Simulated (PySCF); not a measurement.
Finite-field polarisability of B⁺ (boron, charge +1)

[He] 2s2, closed-shell 1S. All numbers are calculated (PySCF 2.14, scalar relativity by spin-free X2C-1e, in x2c-QZVPPall with one added diffuse shell each of s, p, d, f type (8s5p4d3f1g, 73 functions)). Frozen: 1s2. Energy changes in a uniform field (μhartree):

| axis | F (au) | HF | MP2 | CCSD | CCSD(T) |
| --- | --- | --- | --- | --- | --- |
| x | 0.0042 | -100.105 | -94.654 | -85.143 | -85.143 |
| x | 0.0084 | -400.475 | -378.678 | -340.663 | -340.663 |

Question: Derive α along x at CCSD(T) from the two fields.

Answer: With ΔE = −αF²/2 − γF⁴/24, α = −(16 ΔE(F) − ΔE(2F))/(6F²) = 9.653 bohr³.

Question: And the mean polarisability at each level?

Answer: HF 11.35, MP2 10.73, CCSD 9.653, CCSD(T) 9.653 bohr³.
